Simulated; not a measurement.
Input:

Input:
```yaml
crystal:
  periodic: [false, false, false]
  atoms:
    - {symbol: C, position_ang: [-2.19851186, -0.70160685, 0.29549372]}
    - {symbol: C, position_ang: [-1.86394627, 0.73767989, 0.12393331]}
    - {symbol: C, position_ang: [-0.45799757, 1.17834112, 0.33935100]}
    - {symbol: C, position_ang: [0.53913260, 0.24854129, -0.37215669]}
    - {symbol: C, position_ang: [0.26210940, -1.21645984, -0.03815244]}
    - {symbol: C, position_ang: [-1.17192757, -1.60731631, -0.40355785]}
    - {symbol: S, position_ang: [2.27967251, 0.73043257, -0.06811666]}
    - {symbol: H, position_ang: [-2.19878475, -0.95700351, 1.36964042]}
    - {symbol: H, position_ang: [-3.20667316, -0.91495474, -0.06494058]}
    - {symbol: H, position_ang: [-2.64963901, 1.47484893, 0.02610005]}
    - {symbol: H, position_ang: [-0.30536452, 2.20844826, 0.01658274]}
    - {symbol: H, position_ang: [-0.21566761, 1.15586826, 1.41578283]}
    - {symbol: H, position_ang: [0.43461738, 0.38843083, -1.45183837]}
    - {symbol: H, position_ang: [0.97863880, -1.85337914, -0.55848906]}
    - {symbol: H, position_ang: [0.42338425, -1.36989330, 1.03500445]}
    - {symbol: H, position_ang: [-1.30083653, -1.52472475, -1.48704876]}
    - {symbol: H, position_ang: [-1.35232211, -2.65223863, -0.14056985]}
    - {symbol: H, position_ang: [2.26473451, 0.52260103, 1.26017622]}
basis:
  gaussian:
    orbitals: def2-TZVPD
hamiltonian:
  xc: {name: revPBE}
magnetization: {spin_polarized: true, initial_magnetization: 1}
output: {forces: true}
```

### Question
Which total energy does the run end on?

### Answer
-633.34958 Eh (revPBE/def2-TZVPD). The basis has 367 functions.

It need not be the lowest isomer of its formula.
